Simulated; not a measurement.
Start from `[CH3][Al]([CH3])[OH]` and change one atom or group to get `[CH3][Al]([CH3])[F]`.

PBE0-D4/def2-TZVP geometries, multiplicity 1. Each molecule was computed in one conformer, which needn't be the lowest.

| property | `[CH3][Al]([CH3])[OH]` |
| --- | --- |
| LUMO energy (PBE/def2-TZVPP) / eV | -0.69 |
| HOMO energy (B3LYP/def2-TZVPP) / eV | -7.41 |
| HOMO energy (PBE0/def2-TZVPP) / eV | -7.63 |
| HOMO–LUMO gap (PBE0/def2-TZVPP) / eV | 7.72 |
| LUMO energy (B3LYP/def2-TZVPP) / eV | -0.16 |
| LUMO energy (ωB97M-V/def2-TZVPP) / eV | 1.52 |

(1) What does the change do to each property? (An estimate is asked.)

## Answers

(1) The calculation gave: 
```csv
property,`[CH3][Al]([CH3])[F]`,shift
LUMO energy (PBE/def2-TZVPP) / eV,-1.06,-0.37
HOMO energy (B3LYP/def2-TZVPP) / eV,-7.70,-0.29
HOMO energy (PBE0/def2-TZVPP) / eV,-7.92,-0.29
HOMO–LUMO gap (PBE0/def2-TZVPP) / eV,7.65,-0.07
LUMO energy (B3LYP/def2-TZVPP) / eV,-0.53,-0.37
LUMO energy (ωB97M-V/def2-TZVPP) / eV,1.25,-0.27
```

With PBE0 the HOMO falls by 0.29 eV and the LUMO falls by 0.36 eV, so the gap narrows by about 0.07 eV. PBE moves the HOMO by -0.29 eV and ωB97M-V by -0.29 eV. The zero-point energy changes by -29.7 kJ/mol with -3 modes.

B3LYP here is the variant with VWN-RPA as its local correlation; programs differ in this.

Positive LUMOs are unbound, so they and the gaps depend on the basis.

Wall-clock times of runs on species here (10 to 11 atoms): PBE0-D4/def2-TZVPP single point (2 runs), 3.5 to 6.5 s each; B97M-V/def2-TZVPP single point (2 runs), 12 to 21 s each; wB97M-V/def2-TZVPP single point (2 runs), 15 to 25 s each; PBE0-D4/def2-TZVP relaxation (2 runs), 20 s to 1.9 min each; PBE0-D4/def2-TZVP vibrational analysis (2 runs), 2.5 to 4.7 min each. They ran on 2 threads (processor not recorded). The program was a development build.
